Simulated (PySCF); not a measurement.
Atom-mapped SMILES (the numbers label the heavy atoms): `[NH2:1][CH2:2][c:3]1[cH:4][cH:5][cH:6][cH:7][cH:8]1` (H(Xn): hydrogen on atom n).

GIAO PBE0/pcSseg-1 shifts (PySCF, gas phase, non-relativistic, equivalent atoms averaged), each against references optimised in the same way as the molecule (NH3, TMS).

On the GFN2-xTB geometry: N1 62.7, C3 153.5, C5/C7 135.0, C4/C8 132.4, C6 131.8, C2 54.6, H(C5)/H(C7) 7.65, H(C6) 7.53, H(C4)/H(C8) 7.48, H(C2) 3.82, H(N1) 0.69 ppm.

Task: What changes on the PBE0-D3(BJ)/def2-SVP geometry?

Result: 
```json
{"atoms": "N1", "δ (ppm)": "58.5", "change": "-4.2"}
{"atoms": "C3", "δ (ppm)": "152.5", "change": "-1.0"}
{"atoms": "C5/C7", "δ (ppm)": "134.8", "change": "-0.2"}
{"atoms": "C4/C8", "δ (ppm)": "133.1", "change": "+0.7"}
{"atoms": "C6", "δ (ppm)": "132.3", "change": "+0.5"}
{"atoms": "C2", "δ (ppm)": "52.3", "change": "-2.3"}
{"atoms": "H(C5)/H(C7)", "δ (ppm)": "7.47", "change": "-0.18"}
{"atoms": "H(C6)", "δ (ppm)": "7.36", "change": "-0.17"}
{"atoms": "H(C4)/H(C8)", "δ (ppm)": "7.29", "change": "-0.19"}
{"atoms": "H(C2)", "δ (ppm)": "3.56", "change": "-0.26"}
{"atoms": "H(N1)", "δ (ppm)": "0.33", "change": "-0.36"}
```

Bonds between heavy atoms that differ most (equivalent bonds averaged): C3–C4 1.390 → 1.400 Å, C4–C5 1.384 → 1.393 Å, C5–C6 1.384 → 1.394 Å, N1–C2 1.460 → 1.454 Å. Mean change of bonds to hydrogen: N–H +0.004 Å, C–H +0.012 Å.

Of two timed runs behind this (PBE0/pcSseg-1 NMR shielding; inputs of 17 atoms), the shorter needed 18 s of wall time and the longer 26 s, on one thread (processor not recorded).
